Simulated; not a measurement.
Values are calculated unless marked as measured or tabulated.
All-electron atom: C V in [He].

Level of theory: scalar-relativistic Kohn-Sham, PBEsol, spin-polarised, spherical densities, finite nucleus; Fermi nuclear charge, rms radius 2.4702 fm (a radial shooting solver on a logarithmic mesh with Libxc functionals).

Energy parts (eV):
| part | energy |
|---|---|
| total | -876.772 |
| kinetic | 875.979 |
| electron-nucleus | -1852.445 |
| Hartree | 191.023 |
| exchange-correlation | -91.328 |

Orbitals (lengths in bohr, moments of r in powers of bohr; <r^-3> diverges for s and p1/2; r(90%) holds 90 % of the orbital's charge):
| orbital | occ. | eigenvalue (eV) | r(90%) | <r^2> | <r^-3> | <r> |
|---|---|---|---|---|---|---|
| 1s | 2 | -356.1815 | 0.481 | 0.09730 | - | 0.2685 |

The highest occupied level is 1s at -356.18 eV. Summed over all electrons, <r^2> = 0.1946 bohr^2, which gives a Langevin (diamagnetic) susceptibility term of -0.154 x 10^-6 cm^3/mol. The density falls to 0.001 e/bohr^3 at r = 1.06 bohr.

Time and hardware: the calculation behind this took 0.07 s of wall time on one thread of Arm Neoverse N1. The host was shared with other jobs, which can slow a run.
